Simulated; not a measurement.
Molecule: sum formula AlO₂H₂, charge 0, multiplicity 2. It need not be the lowest isomer of its formula. SMILES: [Al]([OH])[OH]

Atoms: Al1, O2, H3, O4, H5. Bonds: Al1-O2, Al1-O4, O2-H3, O4-H5.

Optimised bond lengths (Å) and angles (degrees) at several levels: r2SCAN/def2-TZVP with the program; B3LYP-D3(BJ)/def2-TZVP with the program; PBE0/def2-TZVP with the program; wB97X-V/def2-TZVP with the program; MP2/def2-TZVP with the program.

| coordinate | r2SCAN/def2-TZVP | B3LYP-D3(BJ)/def2-TZVP | PBE0/def2-TZVP | wB97X-V/def2-TZVP | MP2/def2-TZVP |
|---|---|---|---|---|---|
| Al1-O2 | 1.701 | 1.704 | [?] | 1.702 | 1.707 |
| O2-H3 | 0.959 | 0.960 | [?] | 0.958 | 0.961 |
| O2-Al1-O4 | 125.3 | 125.3 | [?] | 124.0 | 124.9 |
| Al1-O2-H3 | 126.1 | 126.3 | [?] | 126.3 | 125.6 |

Q: Some entries are withheld; supply them.

A: 
- Al1-O2, PBE0/def2-TZVP: 1.699
- O2-H3, PBE0/def2-TZVP: 0.957
- O2-Al1-O4, PBE0/def2-TZVP: 125.1
- Al1-O2-H3, PBE0/def2-TZVP: 125.8
